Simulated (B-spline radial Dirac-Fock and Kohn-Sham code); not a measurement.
# Scattering functions of Bk⁵⁺

System: berkelium as Bk⁵⁺, configuration 1s2 2s2 2p6 3s2 3p6 3d10 4s2 4p6 4d10 4f14 5s2 5p6 5d10 5f6 6s2 6p6, inside a Watson sphere of charge -5 and radius 3 Å (a model of the Madelung potential; inside it an electron's potential energy is raised by 24.0 eV).

The run's input, task.json:

```json
{"items": [{
  "Z": 97,
  "q": 5,
  "cfg": [[1, 0, 2], [2, 0, 2], [2, 1, 6], [3, 0, 2], [3, 1, 6], [3, 2, 10], [4, 0, 2], [4, 1, 6], [4, 2, 10], [4, 3, 14], [5, 0, 2], [5, 1, 6], [5, 2, 10], [5, 3, 6], [6, 0, 2], [6, 1, 6]],
  "A": 247,
  "rrms": 5.8153,
  "watson": [-5, 3.0],
  "do": ["scatter"],
  "s": [0.0, 0.05, 0.1, 0.15, 0.2, 0.25, 0.3, 0.35, 0.4, 0.45, 0.5, 0.6, 0.7, 0.8, 0.9, 1.0, 1.1, 1.2, 1.4, 1.6, 1.8, 2.0, 2.5, 3.0, 3.5, 4.0, 5.0, 6.0],
  "pz": [0, 0.1, 0.14, 0.2, 0.28, 0.4, 0.56, 0.79, 1.1, 1.6, 2.2, 3.1, 4.4, 6.2, 8.8, 12.0, 17.0, 25.0, 35.0, 49.0, 69.0],
  "hv_scatter": [5000, 10000, 17479.3, 30000, 50000, 200000, 500000, 1000000]
}]}
```

Command: `python xray_run.py task.json out`

Model: Dirac-Fock densities. Program: a radial atomic solver. f₀ is the Fourier transform of the spherical electron density, S the Waller-Hartree incoherent function, and s = sin θ/λ.

```
s (Å⁻¹)      f₀       S
      0  92.000   0.000
   0.05  91.227   0.782
    0.1  89.021   2.856
   0.15  85.688   5.613
    0.2  81.635   8.520
   0.25  77.266  11.335
    0.3  72.911  14.022
   0.35  68.781  16.593
    0.4  64.982  19.031
   0.45  61.537  21.309
    0.5  58.423  23.427
    0.6  53.011  27.301
    0.7  48.422  30.885
    0.8  44.446  34.248
    0.9  40.969  37.385
      1  37.910  40.300
    1.1  35.196  42.991
    1.2  32.758  45.441
    1.4  28.500  49.615
    1.6  24.872  53.011
    1.8  21.812  55.938
      2  19.317  58.591
    2.5  15.247  64.448
      3  13.021  69.287
    3.5  11.331  73.034
      4   9.737  75.853
      5   7.101  79.797
      6   5.574  82.519
```

f₀ starts at the number of electrons, 92, and has fallen to half at s ≈ 0.76 Å⁻¹. The sum of ⟨r²⟩ over the electrons is 42.49 bohr².

Values without a named source are computed, but for edge energies of neutral atoms, which are taken from tables.
